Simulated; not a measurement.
`C=C[Si](F)(F)Cl` + `COCO` → `C=COCOC` + `F[SiH](F)Cl`  (substitution at a C–Si bond)

Isolated molecules relaxed with PBE0-D4/def2-TZVP; ΔE leaves out vibrations. CCSD(T)/CBS is the MP2 limit (def2-TZVPP, def2-QZVPP) plus CCSD(T) − MP2 in def2-TZVPP, frozen cores. This one scheme is used for every species. Functionals use def2-TZVPP. Each species was taken in one conformer, which may not be the lowest.

`C=C[Si](F)(F)Cl`:

Cartesian coordinates in Å:
```
C -0.798 -1.013 0.894
C 0.019 -0.745 -0.121
Si 0.575 0.957 -0.492
F -0.032 1.964 0.565
F 2.148 1.086 -0.408
Cl 0.025 1.566 -2.345
H -1.130 -2.024 1.110
H -1.169 -0.233 1.552
H 0.362 -1.558 -0.757
```

`COCO`:

Z-matrix (Å, degrees):
```
C
O 1 1.410
H 1 1.090 2 107.2
H 1 1.098 2 110.9 3 118.9
H 1 1.094 2 111.6 3 -119.7
C 2 1.391 1 113.3 3 -179.1
O 6 1.398 2 113.5 1 -67.9
H 6 1.095 2 105.4 1 169.5
H 6 1.097 2 111.0 1 50.4
H 7 0.962 6 108.0 2 -64.4
```

`C=COCOC`:

Cartesian coordinates in Å:
```
C 1.180 2.170 0.831
C 0.967 0.864 0.790
O 0.875 0.178 -0.376
C 0.488 -1.168 -0.247
O -0.822 -1.324 0.165
C -1.768 -0.867 -0.777
H 1.270 2.758 -0.074
H 1.271 2.666 1.787
H 0.858 0.263 1.691
H 0.655 -1.602 -1.240
H 1.105 -1.673 0.503
H -1.687 0.213 -0.935
H -2.753 -1.101 -0.378
H -1.639 -1.378 -1.740
```

`F[SiH](F)Cl`:

```xyz
5

F     1.373   -0.240    0.766
Si   -0.034   -0.031    0.087
F    -0.534   -1.439   -0.419
Cl    0.177    1.200   -1.498
H    -0.982    0.511    1.064
```

| level | ΔE (kJ/mol) |
| --- | --- |
| ωB97X-V | 59.3 |
| B2PLYP | 60.1 |
| PBE | 56.1 |
| r2SCAN | 58.9 |
| PBE0 | 60.6 |
| MP2/def2-QZVPP | 67.3 |
| SCS-MP2/def2-QZVPP | 64.6 |
| MP2/CBS(def2) | 68.8 |

Q: What does CCSD(T)/CBS give? (Estimate.)

A: the program gave: +66.7 kJ/mol. The listed levels differ from it by -7.4, -6.6, -10.6, -7.8, -6.1, 0.6, -2.1, 2.1 kJ/mol.

Largest T1 diagnostic among the species: 0.012.

In def2-TZVPP, CCSD(T) changes the Hartree–Fock value by +3.8 kJ/mol (the triples alone add −0.9 kJ/mol) and MP2 changes it by +5.8 kJ/mol. From PBE to PBE0 (25 % exact exchange), in def2-TZVPP and without D4, ΔE moves by +4.5 kJ/mol. The D4 term adds +3.2 kJ/mol with B3LYP and +1.5 kJ/mol with PBE0; it sums over pairs of atoms, weighted by their polarisabilities, and B3LYP, whose exchange is more repulsive, gets the larger term.

B3LYP here is the variant with VWN-RPA as its local correlation; programs differ in this.

CCSD(T)/CBS has its own doubt, a few kJ/mol and more with outer-core shells, so smaller differences from it don't rank the levels.

Wall times of runs on species here (5 to 14 atoms): PBE0-D4/def2-TZVPP single point (4 runs), 2.7 to 3.4 s each on 2 to 4 threads, plus one NVIDIA H100 GPU for one of the runs; CCSD(T)/def2-TZVPP single point (4 runs), 4.1 s to 3 min each on 2 to 4 threads, plus one NVIDIA H100 GPU for 2 of the runs; PBE0-D4/def2-TZVP relaxation (4 runs), 10 to 34 s each on 2 to 4 threads, plus one NVIDIA H100 GPU for one of the runs; PBE0-D4/def2-TZVP vibrational analysis (2 runs), 52 s to 2.5 min each on 2 to 4 threads. The processor was AMD EPYC 7R13 (where recorded). Some hosts and some GPUs were shared with other jobs. The program was a development build.
